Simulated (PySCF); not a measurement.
Choosing a molecule for a target property.

All species are isolated and taken at one optimised geometry, non-relativistic unless stated; the electronic structure was computed with PySCF and density fitting.

The conformers computed, where there is a choice (atom-mapped SMILES and torsion angles):
- `[O:1]=[C:2]([OH:3])[SiH2:4][O:5][CH2:6][SiH3:7]`: O1–C2–Si4–O5 -21°, C2–Si4–O5–C6 49°, Si4–O5–C6–Si7 -158°, H–O3–C2–O1 0°
- `[CH2:1]=[CH:2][O:3][Si@H:4]([OH:5])[O:6][SiH3:7]`: C1–C2–O3–Si4 1°, C2–O3–Si4–O5 -58°, O3–Si4–O6–Si7 29°, H–O5–Si4–O3 -161°
- `[CH3:1][CH2:2][CH2:3][CH2:4][NH:5][CH3:6]`: C1–C2–C3–C4 180°, C2–C3–C4–N5 177°, C3–C4–N5–C6 178°
- `[N:1]#[C:2][SiH2:3][CH2:4][SiH2:5][Cl:6]`: C2–Si3–C4–Si5 61°, Si3–C4–Si5–Cl6 64°

The conformers of `O[Si@@H]1COC[SiH2]O1` and `CC1O[SiH2]O[SiH2]O1` aren't listed.

Task: Wanted: dipole moment between 0.5 D and 2 D (B3LYP/def2-SVPD) and HOMO energy below -7.3 eV (B3LYP/def2-SVPD), at GFN2-xTB geometries. Which candidate meets both?
A. `O=C(O)[SiH2]OC[SiH3]`
B. `Fc1ccc(F)cc1`
C. `N#C[C@@]1(F)C(F)=C1Cl`
D. `[Si@H](O[SiH3])(O)OC=C`

Result: A. Computed values:
```csv
species,dipole moment,HOMO energy
Fc1ccc(F)cc1,0.00 D,-7.06 eV
[Si@H](O[SiH3])(O)OC=C,0.90 D,-6.86 eV
O=C(O)[SiH2]OC[SiH3],1.08 D,-7.60 eV
N#C[C@@]1(F)C(F)=C1Cl,3.19 D,-8.72 eV
```

Task: Wanted: electronic spatial extent ⟨r²⟩ about the centre of nuclear charge between 1100 bohr² and 1200 bohr² (B3LYP/def2-SVPD) and lowest triplet excitation (Tamm–Dancoff) above 4.7 eV (TDA B3LYP/def2-SVPD), at GFN2-xTB geometries. Which candidate meets both?
A. `[SiH2](C#N)C[SiH2]Cl`
B. `O(C=C)[Si@@H](O[SiH3])O`
C. `Fc1ccc(F)cc1`
D. `CCCCNC`
E. `N#C[C@@]1(F)C(F)=C1Cl`
F. `O=C(O)[SiH2]OC[SiH3]`

Result: E. Computed values:
```
                species  electronic spatial extent ⟨r²⟩ about the centre of nuclear charge  lowest triplet excitation (Tamm–Dancoff)
           Fc1ccc(F)cc1                                                          907 bohr²                                   4.18 eV
                 CCCCNC                                                         1076 bohr²                                   5.47 eV
  N#C[C@@]1(F)C(F)=C1Cl                                                         1117 bohr²                                   4.86 eV
   [SiH2](C#N)C[SiH2]Cl                                                         1350 bohr²                                   5.97 eV
O(C=C)[Si@@H](O[SiH3])O                                                         1416 bohr²                                   4.46 eV
   O=C(O)[SiH2]OC[SiH3]                                                         1595 bohr²                                   4.31 eV
```

Task: Wanted: smallest rotational constant above 0.95 GHz (GFN2-xTB) and HOMO–LUMO gap below 6.2 eV (B3LYP/def2-SVPD), at GFN2-xTB geometries. Which candidate meets both?
A. `C1(Cl)=C([C@]1(F)C#N)F`
B. `Fc1ccc(F)cc1`
C. `O=C(O)[SiH2]OC[SiH3]`
D. `N#C[SiH2]C[SiH2]Cl`

Result: B. Computed values:
```
               species  smallest rotational constant  HOMO–LUMO gap
  O=C(O)[SiH2]OC[SiH3]                     0.702 GHz        6.52 eV
    N#C[SiH2]C[SiH2]Cl                     0.883 GHz        7.94 eV
C1(Cl)=C([C@]1(F)C#N)F                     1.024 GHz        7.27 eV
          Fc1ccc(F)cc1                     1.146 GHz        5.96 eV
```

Task: Wanted: lowest singlet excitation between 5.5 eV and 6.2 eV (TDDFT B3LYP/def2-SVPD) and static isotropic polarisability below 82 au (B3LYP/def2-SVPD), at GFN2-xTB geometries. Which candidate meets both?
A. `CCCCNC`
B. `FC1=CC=C(F)C=C1`
C. `CC1O[SiH2]O[SiH2]O1`
D. `C=CO[Si@H](O)O[SiH3]`
E. `N#C[C@@]1(F)C(F)=C1Cl`
F. `O=C(O)[SiH2]OC[SiH3]`
G. `O[Si@@H]1COC[SiH2]O1`

Result: A. Computed values:
```csv
species,lowest singlet excitation,static isotropic polarisability
O=C(O)[SiH2]OC[SiH3],4.95 eV,89.6 au
FC1=CC=C(F)C=C1,5.21 eV,67.4 au
O[Si@@H]1COC[SiH2]O1,5.36 eV,81.0 au
CCCCNC,5.67 eV,73.9 au
C=CO[Si@H](O)O[SiH3],5.97 eV,83.5 au
N#C[C@@]1(F)C(F)=C1Cl,6.42 eV,64.6 au
CC1O[SiH2]O[SiH2]O1,6.68 eV,77.9 au
```

Run times: 8 timed runs behind this (TDDFT B3LYP/def2-SVPD; inputs of 8 to 19 atoms) took 14 to 94 s of wall time each (median 37 s), on one thread of AMD EPYC 9R45 or Arm Neoverse V1 (where recorded). Some hosts were shared with other jobs, which can slow a run.
